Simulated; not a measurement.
Species: Tl. Configuration: [Hg] 6d1 (not the ground configuration).

Calculated with a radial shooting solver on a logarithmic mesh with Libxc functionals: scalar-relativistic Kohn-Sham, exchange-only LDA, spin-polarised, spherical densities, finite nucleus; open shells are filled with parallel spins first (spin-orbit coupling, left out, can overturn this in heavy ions); Fermi nuclear charge, rms radius 5.4759 fm.

Energy parts (hartree):
total: -20221.1385
kinetic: 22761.9469
electron-nucleus: -50427.8275
Hartree: 7803.3912
exchange: -358.6490

Orbitals (lengths in bohr, moments of r in powers of bohr):
orbital  occ.  eigenvalue (hartree)   <1/r>
1s up       1             -3142.592   99.30
1s down     1             -3142.592   99.30
2s up       1             -559.6955   23.31
2s down     1             -559.6955   23.31
2p up       3             -481.7965   20.59
2p down     3             -481.7965   20.59
3s up       1             -133.6493   8.641
3s down     1             -133.6493   8.641
3p up       3             -111.2174   7.846
3p down     3             -111.2174   7.846
3d up       5             -87.87876   7.372
3d down     5             -87.87876   7.372
4s up       1             -29.86963   3.719
4s down     1             -29.86962   3.719
4p up       3             -22.51106   3.348
4p down     3             -22.51106   3.348
4d up       5             -13.86727   3.007
4d down     5             -13.86727   3.007
4f up       7              -4.29541   2.604
4f down     7              -4.29541   2.604
5s up       1              -4.91902   1.554
5s down     1              -4.91900   1.554
5p up       3              -2.90187   1.324
5p down     3              -2.90187   1.324
5d up       5              -0.67580  0.9488
5d down     5              -0.67577  0.9490
6s up       1              -0.45582  0.5263
6s down     1              -0.45407  0.5289
6p up       0              -0.17052  0.3630
6p down     0              -0.16140  0.3775
6d up       1              -0.02067  0.1170
7s up       0              -0.06387  0.1590
7s down     0              -0.02021  0.1689

The highest occupied level is 6d up at -0.562 eV. The configuration is held as typed, so some empty levels lie below it. The density falls to 0.001 e/bohr^3 at r = 4.06 bohr. Summed over all electrons, <r^2> = 174.2 bohr^2, which gives a Langevin (diamagnetic) susceptibility term of -138 x 10^-6 cm^3/mol. The spin density at the nucleus is -2.289 e/bohr^3 (1s -0.007, 2s -0.004, 3s -0.001, 4s 0.003, 5s 0.002, 6s -2.281).

The calculation behind this took 0.34 s (wall time) on one thread (processor not recorded).
